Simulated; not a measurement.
The numbers below are computed, except where a source is named.
All-electron atom: B4+ in 1s1.

Code: a radial shooting solver on a logarithmic mesh with Libxc functionals. Model: Dirac Kohn-Sham, PBE, spin-unpolarised, spherical densities, finite nucleus; Fermi nuclear charge, rms radius 2.406 fm.

Energy parts (eV):
| part | energy |
|---|---|
| total | -332.835 |
| kinetic | 332.613 |
| electron-nucleus | -672.782 |
| Hartree | 41.871 |
| exchange-correlation | -34.538 |

Orbitals (lengths in bohr, moments of r in powers of bohr):
\begin{tabular}{lrrrr}
orbital & occ. & eigenvalue (eV) & <r^2> & <r> \\ \hline
1s1/2 & 1 & -300.1626 & 0.1250 & 0.3053 \\
\end{tabular}

The highest occupied level is 1s1/2 at -300.16 eV. The electron density at the nucleus is 39.67 e/bohr^3. The density falls to 0.001 e/bohr^3 at r = 1.08 bohr. Summed over all electrons, <r^2> = 0.1250 bohr^2, which gives a Langevin (diamagnetic) susceptibility term of -0.099 x 10^-6 cm^3/mol.

Cost: the run behind this took 0.03 s (wall time) on one thread (processor not recorded).
